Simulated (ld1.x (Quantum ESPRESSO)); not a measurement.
Am, PAW: configuration errors across variants

americium (Am), PAW, made with ld1.x (Quantum ESPRESSO) 7.5 (LDA (PZ), scalar-relativistic). Core [Xe] 4f14 5d10 5f6, reference 6s2 6p6 6d1 7s2 7p0. Waves: 6s (bound): rcut 1.75, rcutus 1.80 bohr; 7s (bound): rcut 1.75, rcutus 1.80 bohr; 6p (bound): rcut 2.40, rcutus 2.95 bohr; 7p (bound, empty): rcut 2.40, rcutus 2.95 bohr; 6d (bound): rcut 2.00, rcutus 2.45 bohr; 6d channel at 2.55 Ry: rcut 2.00, rcutus 2.45 bohr. Local part: all-electron potential smoothed inside 2.45 bohr (lloc = -1). Core correction: Bessel-smoothed model core, default radius (core density twice the valence density). Augmentation charge: BESSEL, radius 1.70 bohr.

All-electron excitation energies from the reference (eV): (1) 6s2 6p6 6d1 7s1 7p0 7.273; (2) 6s2 6p6 6d1 7s0 7p0 20.227; (3) 6s2 6p6 6d1.5 7s1.5 7p0 1.199; (4) 6s2 6p6 6d1 7s1 7p1 3.563; (5) 6s2 6p6 6d0 7s2 7p1 1.532; (6) 6s2 6p6 6d2 7s0 7p0 9.293.

The default core radius of the base comes out at 1.19 bohr.

The overlap operator is not positive definite (basis up to 400 Ry) in “base”, “wave 6d channel at 2.55 Ry: rcut 2.00, rcutus 2.45 bohr becomes 6d channel at 4.03 Ry: rcut 2.00, rcutus 2.45 bohr”, “core correction a·sin(br)/r model core, default radius (ld1.x builds one for every PAW set, though the input has nlcc=.false.)”, “local potential all-electron potential smoothed inside 1.08 bohr (lloc = -1)”. Such files are unfit for use, however small their errors in these radial tests.

Tests that are not counted but printed errors over 1 eV. “base”: 6s2 6p6 6d0 7s0 7p0 (solver errors, printed error -443 eV). “wave 6d channel at 2.55 Ry: rcut 2.00, rcutus 2.45 bohr becomes 6d channel at 4.03 Ry: rcut 2.00, rcutus 2.45 bohr”: 6s2 6p6 6d0 7s0 7p0 (solver errors, printed error -443 eV). “local potential all-electron potential smoothed inside 2.35 bohr (lloc = -2)”: 6s2 6p6 6d0 7s0 7p0 (solver errors, printed error -442 eV). “core correction a·sin(br)/r model core, default radius (ld1.x builds one for every PAW set, though the input has nlcc=.false.)”: 6s2 6p6 6d0 7s0 7p0 (solver errors, printed error -442 eV).

1 further variants failed, have other tests or too few solved ones, and are left out.

A true bound ghost makes a file unfit for plane-wave use even where its test errors are small: the radial tests pick states by their node count and pass the ghost by.

Errors AE − PS in meV (a dash: test not solved or not reliable):

```csv
change,(1),(2),(3),(4),(5),(6),bound ghosts
base,-14,-72,-2.8,0.0,-17,-7.1,not determined (overlap not positive)
"waves 6p (bound): rcut 2.40, rcutus 3.88 bohr; 7p (bound): rcut 2.40, rcutus 3.88 bohr",-14,-76,-2.7,-3097,-3033,-7.3,none
"wave 6d channel at 2.55 Ry: rcut 2.00, rcutus 2.45 bohr becomes 6d channel at 4.03 Ry: rcut 2.00, rcutus 2.45 bohr",-14,-73,-2.9,-0.1,-17,-7.1,not determined (overlap not positive)
local potential all-electron potential smoothed inside 2.35 bohr (lloc = -2),-14,-78,-3.0,-1.0,-18,-9.4,none
"core correction a·sin(br)/r model core, default radius (ld1.x builds one for every PAW set, though the input has nlcc=.false.)",-6.3,-39,-2.7,-2.7,-19,+5.0,not determined (overlap not positive)
local potential all-electron potential smoothed inside 1.08 bohr (lloc = -1),-15,-81,-3.4,-7.3,-30,-11,"s, f (p, d not tested, overlap not positive)"
```

Task: Give the same row for: all radii but the core radius scaled by about 1.21 (s 2.18, p 3.56, d 2.96 bohr, rcut 2.12/2.90/2.42); local potential all-electron potential smoothed inside 2.96 bohr (lloc = -1); augmentation BESSEL, radius 2.06 bohr.

Result: -13, -74, -1.3, -2.9, -21, +5.4; bound ghosts: none.

Time and hardware: 7 timed runs behind this took 3 to 3.7 s of wall time each (median 3.4 s), on one thread (processor not recorded).
